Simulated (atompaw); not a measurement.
Pseudopotential generation for P (Z = 15): PAW (atompaw), PBEsol, scalar-relativistic.

Input for atompaw 4.2.0.5:

```
P 15
GGA-PBESOL scalarrelativistic loggrid 1500 logderivrange -3 5 201
3 3 0 0 0 0
3 0 1.5
3 1 3.5
0 0 0
c
c
v
c
v
2
1.75 1.60 1.45 1.15
y
-0.65
n
y
0.4
n
y
-0.15
y
0.95
n
custom rrkj gramschmidtortho sinc
bessel
1.75
1.75
1.75
1.75
1.75
1.70
PWSCFOUT
UPFDX 0.0125d0 UPFXMIN -7.d0 UPFZMESH 15.d0
END
```

Command:

```bash
atompaw < P.input > P.log
```

The program printed (summary file):

```
Completed calculations for P (AE)

 Exchange-correlation type: GGA, Perdew-Burke-Ernzerhof modified (PBEsol)

 Radial integration grid is logarithmic
 r0 =   5.3031253E-04 h =   7.9546880E-03   n =      1500 rmax =   8.0000000E+01

 Scalar relativistic calculation

 AEatom converged in  32 iterations
   nz     =  15.00
   delta  =       1.598972107513E-17

 All Electron Orbital energies:
  n  l      occupancy      energy
  1  0      2.0000000E+00 -1.5295590E+02
  2  0      2.0000000E+00 -1.2814280E+01
  3  0      1.5000000E+00 -1.0494669E+00
  2  1      6.0000000E+00 -9.1948679E+00
  3  1      3.5000000E+00 -4.2397916E-01

 Total energy
   Total                    :     -682.31543946811701

 ---
 Completed calculations for P (SC)

 Exchange-correlation type: GGA, Perdew-Burke-Ernzerhof modified (PBEsol)

 Radial integration grid is logarithmic
 r0 =   5.3031253E-04 h =   7.9546880E-03   n =      1500 rmax =   8.0000000E+01

 Scalar relativistic calculation

 SCatom converged in   1 iterations
   nz     =  15.00
   delta  =       1.394240427301E-17

 Valence Electron Orbital energies:
  n  l      occupancy      energy
   3  0      1.5000000E+00 -1.0494669E+00
   3  1      3.5000000E+00 -4.2397916E-01

 Total energy
   Total                    :     -682.31543946855197
   Valence                  :      -53.61779358275142

 PAW parameters:
       lmax =            2
         rc =    1.7567775706067623
        irc =         1020
   rc_shape =    1.6095458087946815
    rc_vloc =    1.4513660152812233
    rc_core =    1.1522590779859019
   Vloc: truncated form - Vps(r)=A.sin(qr)/r for r<rc
   Projector type: RRKJ pseudization + Gram-Schmidt ortho.
   Sinc^2 compensation charge shape zeroed at   1.6095E+00

 Number of basis functions     6
 No.   n  nodes  l      Energy         Cp coeff         Occ
  1    3    2    0   -0.1049467E+01  0.1000000E+01  0.1500000E+01
  2  999    3    0   -0.6500000E+00  0.1116872E-02  0.0000000E+00
  3    3    1    1   -0.4239792E+00  0.1000000E+01  0.3500000E+01
  4  999    2    1    0.4000000E+00  0.8999013E-02  0.0000000E+00
  5  999    0    2   -0.1500000E+00  0.1000000E+01  0.0000000E+00
  6  999    1    2    0.9500000E+00 -0.6236554E-02  0.0000000E+00

 Eigenvalues of overlap operator (in the basis of projectors):
    1        7.07411438E-01
    2        1.17202471E+00
    3        1.88991080E+00
    4        2.64563291E+00
    5        3.23178252E+00
    6        1.13625893E+01

 Orbital leakage outside PAW augmentation regions
   orb  is_core?  %out_of_sphere
   1 0    T           0.00
   2 0    T           0.03
   3 0    F          51.91
   2 1    T           0.06
   3 1    F          68.95

 Summary of PAW energies
   Total valence energy     :    -53.61780823970685
   Smooth energy            :     12.36394787233921
   One center               :    -65.98175611204606
   Smooth kinetic           :      5.17684299519096
   Vloc energy              :      1.26983442210873
   Smooth exch-corr         :     -5.20233993376333
   One-center xc            :    -39.51635660891861
```

The run took about 1.4 s on one core of a shared server CPU.
